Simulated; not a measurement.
Ideal-gas functions of BF₂GeH₃ (`F[BH][GeH2][F]`) at 800 K and 1 bar, from a frequency run at PBE0-D4/def2-TZVP.

Molar mass 124.44 g/mol, point group Cs (symmetry number 1), electronic degeneracy 1, moments of inertia 59.503, 174.309, 227.445 u Å². Harmonic wavenumbers (cm⁻¹, unscaled): 76, 109, 307, 360, 541, 654, 688, 778, 809, 861, 1103, 1344, 2142, 2146, 2587.

Use S(trans) = R[1.5 ln M + 2.5 ln T − 1.1517]; rotational temperatures θ = 24.2544 K / I; S(rot) = R[ln(√π/σ · √(T³/θAθBθC)) + 1.5]; for each mode x = 1.438777 ν̃/T, S = R[x/(eˣ − 1) − ln(1 − e⁻ˣ)] and H = RT x/(eˣ − 1); 1 cm⁻¹ = 0.0119627 kJ/mol; R = 8.31446 J/(mol·K).

By hand: the entropy, in J/(mol·K).

Translation 189.5. Rotation: θ = 0.4076, 0.1391, 0.1066 K, giving 121.8. Vibration, mode by mode: 24.87, 21.88, 13.36, 12.07, 8.86, 7.43, 7.05, 6.17, 5.89, 5.46, 3.86, 2.74, 0.87, 0.87, 0.45, in all 121.8. Electronic 0.0. Sum 433.1 J/(mol·K).

By hand: H − E and G − E in kJ/mol, counted from the electronic energy.

Zero-point energy ½ × 14505 × 0.0119627 = 86.8; thermal vibration 46.6; translation, rotation and pV give 4 RT = 26.6. H − E = 160.0 kJ/mol, and G − E = 160.0 − 800 × 433.1/1000 = -186.5 kJ/mol.

Vibration gives 28 % of the entropy, 46.7 J/(mol·K) of it from the modes under 150 cm⁻¹: soft modes count most, and the harmonic formula is weakest for them. The sum counts one conformer and one mirror image; others add a mixing term.

Wall-clock times of runs on this molecule (7 atoms): PBE0-D4/def2-TZVP relaxation, 21 s; PBE0-D4/def2-TZVP vibrational analysis, 97 s. They ran on 2 threads of Arm Neoverse V1. The hosts were shared, and the program was a development build.
